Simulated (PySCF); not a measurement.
# Input and output

Pb(CCH)2 (singlet). PySCF 2.14.0, RKS CAM-B3LYP, Pb def2-SVP with ECP60, C def2-SVP, H def2-SVP; non-relativistic Hamiltonian with scalar-relativistic core potentials where named; density fitting; no spin-orbit coupling. Purpose: singlet excitations, Tamm-Dancoff CAM-B3LYP.

```python
mol = gto.M(atom='''
Pb     0.00000     0.00000    -0.90405
C      1.64329    -0.00000     0.63301
C      2.65087    -0.00000     1.33588
H      3.51530    -0.00000     1.97799
C     -1.64329    -0.00000     0.63301
C     -2.65087    -0.00000     1.33588
H     -3.51530    -0.00000     1.97799''',
    basis={'Pb': 'def2-SVP', 'C': 'def2-SVP', 'H': 'def2-SVP'},
    ecp={'Pb': 'def2-SVP'},
    charge=0, spin=0)
mf = dft.RKS(mol, xc='CAMB3LYP')
mf.grids.atom_grid = (50, 194)
mf = mf.density_fit()  # fitting sets: Pb def2-universal-JKFIT, C def2-universal-JKFIT, H def2-universal-JKFIT
mf.conv_tol = 1e-08; mf.max_cycle = 55
mf.kernel(dm0)  # dm0: converged density of the relaxed state
td = mf.TDA(); td.nstates = 8; td.kernel()
```

Run from Python with OMP_NUM_THREADS=2; the lines above give its settings. Where DIIS fails, smearing, a level shift and second-order steps follow.
It took 61 s on 2 threads of AMD EPYC (Zen 3), on a shared host, from an already converged density.

(1) Where do the frontier levels lie, over both spins?

(2) What are the Mulliken charges and spins?

(3) Which singlet excitations follow (Tamm-Dancoff, 8 states)?

The geometry was relaxed with r2SCAN (Pb def2-SVP with ECP60, C def2-SVP, H def2-SVP).

## Answers

(1) HOMO -8.61 eV, LUMO -2.06 eV. 

(2) 
```tsv
atom	charge (e)	spin (e)
Pb1	0.612	0.000
C2	-0.072	0.000
C3	-0.251	0.000
H4	0.018	0.000
C5	-0.072	0.000
C6	-0.251	0.000
H7	0.018	0.000
```

(3) 
```tsv
state	eV	oscillator strength
1	3.38	0.0193
2	3.63	0.0000
3	4.22	0.0888
4	4.33	0.0152
5	4.58	0.0539
6	5.40	0.0000
7	6.29	0.0005
8	6.38	0.0000
```
